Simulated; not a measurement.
Re XXVI, 50 electrons, occupied as [Kr] 4d10 4f4. Calculated with a radial shooting solver on a logarithmic mesh with Libxc functionals: scalar-relativistic Kohn-Sham, PBE, spin-unpolarised, spherical densities, point nucleus.

Radial electron density D(r) = 4 pi r^2 rho(r):

r (bohr),D(r) (e/bohr)
0.002015,22.71
0.002272,26.70
0.002562,31.23
0.002911,36.69
0.003283,42.39
0.003701,48.63
0.004207,55.81
0.004743,62.91
0.005348,70.20
0.006078,77.92
0.006853,84.83
0.007726,91.07
0.008781,96.59
0.009901,100.4
0.01116,102.5
0.01269,102.8
0.01431,101.4
0.01613,98.72
0.01833,95.24
0.02067,92.42
0.0233,91.17
0.02649,92.72
0.02986,97.54
0.03367,105.6
0.03796,115.8
0.04315,127.1
0.04865,135.3
0.05485,139.0
0.06234,136.6
0.07029,129.0
0.07925,119.2
0.09007,110.6
0.1016,108.1
0.1145,112.0
0.1301,120.3
0.1467,126.1
0.1654,124.1
0.188,110.8
0.212,91.09
0.239,71.66
0.2717,59.15
0.3063,57.71
0.3454,62.54
0.3925,66.66
0.4426,63.61
0.499,52.91
0.5626,37.86
0.6395,22.27
0.721,11.42
0.8129,4.924
0.9239,1.639
1.042,0.4757
1.175,0.1110
1.335,0.01810
1.505,0.002525

D(r) has 4 maxima, at r = 0.0122, 0.0557, 0.153, 0.399 bohr, and minima at 0.0235, 0.0999, 0.294 bohr, inside which lie 1.91, 11.09, 29.59 electrons.

The calculation behind this needed 0.12 s (wall time) on one thread (processor not recorded).
